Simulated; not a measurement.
A set of 12 reactions (isomerisation), with CCSD(T)/CBS values in kJ/mol:

```
                                          reaction      ΔE
                       `CSCS[SiH3]` → `C[SiH2]CSS`    -2.7
                      `[S][GeH3]`• → `[SH][GeH2]`•   -26.6
      `[SiH2][SiH2][SiH3]`• → `[SiH3][SiH][SiH3]`•   -12.0
                          `C1COCCO1` → `CCCC(=O)O`  -148.7
            `[SiH3][SiH]1CC1` → `C1[SiH2]C[SiH2]1`  -130.0
                           `FC1C=CO1` → `FC1=COC1`    44.9
         `O/C=C(\Cl)[SiH2]O` → `O/C=C(\O)[SiH2]Cl`    20.5
                              `NC=C=S` → `SC1=NC1`    46.6
`NC1[O][Al]([SH])[SiH2]1` → `O[Si]1(CS)[NH][AlH]1`   -23.4
                       `N=C(CF)CF` → `C=NC(C)(F)F`   -41.4
           `C[SiH2]S[SiH2]Cl` → `[SiH3]SC[SiH2]Cl`   128.2
                 `NC1=C[SiH2]O1` → `C1=NCO[SiH2]1`   -22.9
```

Isolated molecules relaxed with PBE0-D4/def2-TZVP; ΔE leaves out vibrations. CBS: MP2 limit from def2 TZ/QZ plus the TZ coupled-cluster correction, frozen cores. Double bonds are as drawn, so ΔE can hold a change between cis and trans. DFT in def2-TZVPP. B3LYP here is the variant with VWN-RPA as its local correlation; programs differ in this. No spin–orbit coupling; open shells (•) take unrestricted orbitals. For Ge outer-core shells are correlated without core-valence functions, which leaves a few kJ/mol of doubt a bond. Scalar relativity is left out up to krypton. One conformer a species, not always the lowest.

Give the mean, mean absolute and largest difference (level minus CCSD(T)/CBS, kJ/mol) for: r2SCAN-D4, PBE0-D4, B3LYP-D4, ωB97X-V, ωB97M-V, B2PLYP, r2SCAN, HF/def2-TZVPP, CCSD/def2-TZVPP, CCSD(T)/def2-TZVPP, MP2/def2-QZVPP, SCS-MP2/def2-QZVPP, HF/CBS(def2), MP2/CBS(def2). (Best estimate.)

The program gave:
| level | mean | mean absolute | largest |
| --- | --- | --- | --- |
| r2SCAN-D4 | 0.4 | 5.8 | 13.7 |
| PBE0-D4 | 1.1 | 5.9 | 14.2 |
| B3LYP-D4 | 0.3 | 5.1 | 11.7 |
| ωB97X-V | 0.0 | 4.6 | -16.5 |
| ωB97M-V | -1.6 | 3.6 | -9.2 |
| B2PLYP | 0.3 | 3.4 | -9.4 |
| r2SCAN | 0.5 | 6.0 | 14.0 |
| HF/def2-TZVPP | 2.3 | 5.8 | 28.5 |
| CCSD/def2-TZVPP | 0.4 | 2.5 | 7.4 |
| CCSD(T)/def2-TZVPP | 0.1 | 2.2 | 6.4 |
| MP2/def2-QZVPP | -1.4 | 5.6 | 10.1 |
| SCS-MP2/def2-QZVPP | -1.1 | 2.6 | -8.9 |
| HF/CBS(def2) | 2.1 | 5.5 | 28.7 |
| MP2/CBS(def2) | -1.3 | 6.0 | 11.9 |

The largest T1 diagnostic in the set is 0.016, for `NC=C=S` (customary mark 0.02).

CCSD(T)/CBS is a level of theory with its own doubt, and the functionals carry their triple-zeta basis error, so these figures describe this set and don't rank the functionals.

Wall-clock times of runs on species here (5 to 14 atoms): PBE0-D4/def2-TZVPP single point (24 runs), 1.8 to 6.5 s each on 2 to 4 threads, plus one NVIDIA H100 GPU for 4 of the runs; B97M-V/def2-TZVPP single point (11 runs), 5.5 to 16 s each on 2 to 4 threads; MP2/def2-QZVPP single point (24 runs), 5.5 to 45 s each on 2 to 4 threads, plus one NVIDIA H100 GPU for 4 of the runs; PBE0-D4/def2-TZVP vibrational analysis (11 runs), 44 s to 3.1 min each on 2 to 4 threads. They ran on various AMD EPYC, Arm Neoverse and Intel Xeon processors (where recorded). Some hosts and some GPUs were shared with other jobs. The program was a development build.
